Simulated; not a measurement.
Exchange energies: the exact (Fock) value of the Kohn-Sham orbitals and density-functional approximations, in hartree. Species: Am [Rn] 5f7 7s2; Tl+ [Hg]. All-electron calculation, non-relativistic Kohn-Sham, LDA (Slater exchange, Perdew-Wang correlation), spin-polarised, spherical densities, point nucleus. Program: a radial shooting solver on a logarithmic mesh with Libxc functionals. Every spin shell is full or empty, so the densities are truly spherical. Functionals are evaluated on that one density, not self-consistently.

functional        Am       Tl+
exact       -454.658  -351.778
LDA          -438.72   -338.55
B88          -454.97   -352.06
PBEsol       -447.10   -345.55
PW86         -452.68   -350.45
OPTX         -464.22   -358.56
WC           -452.09   -349.66
B86b         -454.65   -351.83
G96          -456.86   -353.47
APBE         -455.68   -352.69
TPSS         -452.57   -350.31
revTPSS      -450.66   -348.66
r2SCAN       -453.67   -351.18
Tao-Mo       -450.94   -348.89
MVS          -454.83   -352.06

Run times: of two timed runs behind this, the shorter took 0.25 s of wall time and the longer 0.3 s, on one thread (processor not recorded).
